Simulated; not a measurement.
trans-Pd(acnac)2 (C₁₀H₁₆N₂O₂Pd). Charge 0, multiplicity 1. Geometry PBE-D4/def2-SVP.

Cartesian coordinates in Å:
```
C 1.6020 2.2900 0.8966
C 2.6865 3.2979 0.5827
C 0.9657 2.3221 2.1467
C -0.0669 1.4463 2.5912
C -0.6359 1.6367 3.9821
C -1.6040 -2.2883 -0.8977
C -2.6886 -3.2962 -0.5842
C -0.9679 -2.3200 -2.1480
C 0.0654 -1.4447 -2.5919
C 0.6398 -1.6399 -3.9799
N -0.5535 0.4733 1.8444
N 0.5517 -0.4718 -1.8450
O 1.3715 1.4667 -0.0754
O -1.3732 -1.4655 0.0746
Pd -0.0009 0.0007 -0.0003
H 2.8698 3.9964 1.4196
H 3.6301 2.7669 0.3402
H 2.4057 3.8789 -0.3201
H 1.2954 3.0973 2.8508
H -0.1490 2.4729 4.5161
H -0.5039 0.7151 4.5865
H -1.7251 1.8447 3.9318
H -1.2964 -0.0995 2.2625
H -2.8761 -3.9906 -1.4234
H -2.4052 -3.8817 0.3148
H -3.6305 -2.7649 -0.3354
H -1.2981 -3.0947 -2.8524
H 0.1230 -2.4470 -4.5305
H 1.7182 -1.8969 -3.9212
H 0.5554 -0.7053 -4.5725
H 1.2950 0.1009 -2.2627
```

In the def2 sets Pd takes a core potential; there is no spin–orbit coupling. Single mean-field runs in def2-TZVP are fitted with def2-universal-jkfit.

**Question.** Estimate the orbital energies around the gap (eV) with PBE-D4/def2-SVP, PBE-D4/def2-TZVP, r2SCAN-D4/def2-TZVP, PBE0-D4/def2-SVP, PBE0-D4/def2-TZVP.

**Answer.** 
```csv
orbital,PBE-D4/def2-SVP,PBE-D4/def2-TZVP,r2SCAN-D4/def2-TZVP,PBE0-D4/def2-SVP,PBE0-D4/def2-TZVP
HOMO−5,-6.04,-6.14,-6.36,-7.60,-7.66
HOMO−4,-5.82,-5.90,-6.16,-7.59,-7.65
HOMO−3,-5.41,-5.49,-5.66,-6.92,-6.97
HOMO−2,-5.19,-5.33,-5.50,-6.49,-6.56
HOMO−1,-4.94,-5.05,-5.25,-6.23,-6.32
HOMO,-4.22,-4.35,-4.51,-5.42,-5.51
LUMO,-1.71,-1.82,-1.71,-0.78,-0.89
LUMO+1,-1.63,-1.77,-1.62,-0.59,-0.74
LUMO+2,-1.42,-1.60,-1.45,-0.57,-0.65
LUMO+3,0.46,0.04,0.66,1.24,0.79
LUMO+4,0.56,0.30,0.83,1.32,1.03
LUMO+5,0.73,0.44,1.00,1.52,1.22
```

Wall time of the runs with 31 atoms in the input: PBE0-D4/def2-TZVP single point, 3.5 s; PBE-D4/def2-TZVP single point, 4.9 s; PBE-D4/def2-SVP single point, 5.5 s; r2SCAN-D4/def2-TZVP single point, 6.5 s; PBE0-D4/def2-SVP single point, 6.5 s. They ran on one NVIDIA H100 GPU, with 2 threads of AMD EPYC 7R13. The times give a sense of scale, and aren't a controlled comparison. The hosts and some GPUs were shared, and the program was a development build.
